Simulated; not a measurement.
The gradient vanishes at this geometry of BH3N.

```xyz
5

B      0.8024    -0.4839     0.0106
N     -0.5049    -0.0351     0.0008
H      1.7568     0.2286    -0.0053
H     -0.7548     0.9440    -0.0210
H     -1.2997    -0.6535     0.0147
```
Charge 0, spin multiplicity 2.

### Question
Is this stationary point a minimum or a saddle point for frozen-core MP2/def2-TZVP, unrestricted? Give the evidence from the Hessian.

### Answer
Minimum. Vibrational wavenumbers (cm⁻¹): 604, 758, 858, 1084, 1337, 1628, 2687, 3561, 3678. At this point <S²> of the reference = 0.76.
